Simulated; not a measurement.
**One elementary step**

Start structure (CH$_{10}$OSi$_{2}$, closed shell), relaxed at PBE0-D4/def2-TZVP:

Si1  (-0.363, -0.732, -0.849)
C2  (0.841, -1.641, 0.258)
H3  (-0.410, -1.356, -2.204)
H4  (-1.748, -0.789, -0.300)
Si5  (0.213, 1.516, -1.170)
H6  (-0.525, 1.392, 1.893)
O7  (-0.683, 0.588, 2.396)
H8  (0.829, -1.196, 1.254)
H9  (1.856, -1.586, -0.144)
H10  (0.564, -2.694, 0.340)
H11  (0.114, 2.308, 0.093)
H12  (1.614, 1.646, -1.657)
H13  (-0.691, 2.162, -2.160)
H14  (-1.609, 0.381, 2.250)
(Å)

The step: CH₈Si₂ ([CH3][SiH2][SiH3]) + H₂O → Si₂H₆O ([OH][SiH2][SiH3]) + CH₄; bonds formed: Si1–O7, C2–H6; bonds broken: Si1–C2, H6–O7. Computed with an electronic-structure code (basis: def2-TZVPP and def2-QZVPP); correlated methods freeze the cores. Extrapolation: Hartree–Fock as exp(−7.88 √X), correlation as X^−2.97. Energies below are by CCSD(T) at an estimated basis limit (MP2 extrapolated from triple and quadruple zeta, plus CCSD(T) − MP2 in triple zeta).

(1) What are the electronic barrier and the energy of the step, from the start structure to the end structure? (To be estimated.)

No T1 diagnostic of these runs exceeds 0.013.

Answers

(1) By the calculation: Barrier 2.212 eV; step energy -0.806 eV (downhill); reverse barrier, their difference, 3.018 eV. Barrier and step energy count from the start structure, the reverse barrier from the end structure.

The saddle point: One imaginary mode of 1095i cm⁻¹.
```tsv
pair	start (Å)	saddle (Å)	end (Å)
Si1–O7	3.52	1.86	1.66
C2–H6	3.71	1.52	1.09
Si1–C2	1.87	2.23	4.01
H6–O7	0.96	1.10	2.70
```

Zero-point energy (harmonic, PBE0-D4): ZPE is 2.754 eV at the start and 2.680 eV at the saddle, so the barrier goes from 2.212 to 2.138 eV.

Labels in which every atom is bracketed show which atoms are joined, not bond orders.

For scale, one of the runs: CCSD(T)/def2-TZVPP, 286 basis functions, launched by `dft run in.yaml --threads 8 --pin off --events-out ev --progress --plain --max-ram 19148MiB`. The run took 99 s on 8 CPU threads of an Arm Neoverse V1 (shared host), with 8.3 GiB of host memory at its peak.
